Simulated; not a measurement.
`O[Si](O)(F)[SiH2]F` + `C=C` → `C=C[SiH2][Si](O)(O)F` + H–F  (formal exchange of groups at the Si–F bond)

Program: an electronic-structure code. Geometries: PBE0-D4/def2-TZVP. ΔE: electronic, gas phase. CBS: MP2 limit from def2 TZ/QZ plus the TZ coupled-cluster correction, frozen cores. This one scheme is used for every species. DFT in def2-TZVPP. One conformer a species, not always the lowest.

CCSD(T)/CBS gives +116.7 kJ/mol.

Task: Another level gave +106.5 kJ/mol. Which?
A. ωB97X-V/def2-TZVPP
B. PBE-D4/def2-TZVPP
C. HF/def2-TZVPP
D. MP2/def2-TZVPP

Result: B. PBE-D4 106.5, ωB97X-V 122.1, MP2/def2-TZVPP 114.4, HF/def2-TZVPP 150.2 kJ/mol.

Largest T1 diagnostic among the species: 0.013.

The D4 term adds −13.1 kJ/mol with B3LYP and −7.6 kJ/mol with PBE0; it sums over pairs of atoms, weighted by their polarisabilities, and B3LYP, whose exchange is more repulsive, gets the larger term. In def2-TZVPP, CCSD(T) changes the Hartree–Fock value by −34.1 kJ/mol (the triples alone add −5.4 kJ/mol) and MP2 changes it by −35.8 kJ/mol.

B3LYP here is the variant with VWN-RPA as its local correlation; programs differ in this.

CCSD(T)/CBS has its own doubt, a few kJ/mol and more with outer-core shells, so smaller differences from it don't rank the levels.

Wall-clock times of runs on species here: PBE0-D4/def2-TZVP relaxation (4 runs), 0.76 to 90 s each. They ran on 2 to 4 threads of AMD EPYC 7R13 or AMD EPYC 7R43 (where recorded), plus one NVIDIA H100 GPU for one of the runs. Some shared hosts and GPUs; development build.
